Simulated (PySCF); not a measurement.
## Spin-orbit coupling and the fourth ionisation energy along the 6p block

Two-component X2C-1e calculated with PySCF 2.14: MP2 on generalised Hartree-Fock spinors (GMP2), with spin-orbit coupling off and on (screened by Boettger's factors); no Breit or QED terms. Values in eV; the references (NIST) lie between the lowest levels. Elements whose determinants are no pure J levels are left out.

```
                                   element                                   configurations  spin-free  with spin-orbit   shift       reference
Tl (x2c-TZVPall-2c, [Kr] 4d10 4f14 frozen)                   [Xe] 4f14 5d10 → [Xe] 4f14 5d9     51.486           50.502  -0.984    51.14 ± 0.04
Pb (x2c-TZVPall-2c, [Kr] 4d10 4f14 frozen)              [Xe] 4f14 5d10 6s1 → [Xe] 4f14 5d10     42.272           42.297   0.026          42.333
Bi (x2c-TZVPall-2c, [Kr] 4d10 4f14 frozen)          [Xe] 4f14 5d10 6s2 → [Xe] 4f14 5d10 6s1     44.758           44.790   0.033    45.37 ± 0.06
Po (x2c-TZVPall-2c, [Kr] 4d10 4f14 frozen)      [Xe] 4f14 5d10 6s2 6p1 → [Xe] 4f14 5d10 6s2     34.670           37.184   2.514    36 ± 1.7 (t)
Rn (x2c-TZVPall-2c, [Kr] 4d10 4f14 frozen)  [Xe] 4f14 5d10 6s2 6p3 → [Xe] 4f14 5d10 6s2 6p2     40.828           38.016  -2.812  36.9 ± 1.7 (t)
```

Estimate the missing row, At (x2c-TZVPall-2c, [Kr] 4d10 4f14 frozen).

The calculation gives spin-free 37.773; with spin-orbit 39.416; shift 1.643. The reference value is 39.65 (s).

The largest shift is at Rn, -2.812 eV, where spin-orbit coupling lowers the species with fewer electrons by more than the one with more (starting occupations 6p1/2^2 6p3/2^1 and 6p1/2^2).

What remains against the references is mostly the basis and correlation beyond MP2. References marked (s) are semi-empirical, (t) theoretical.
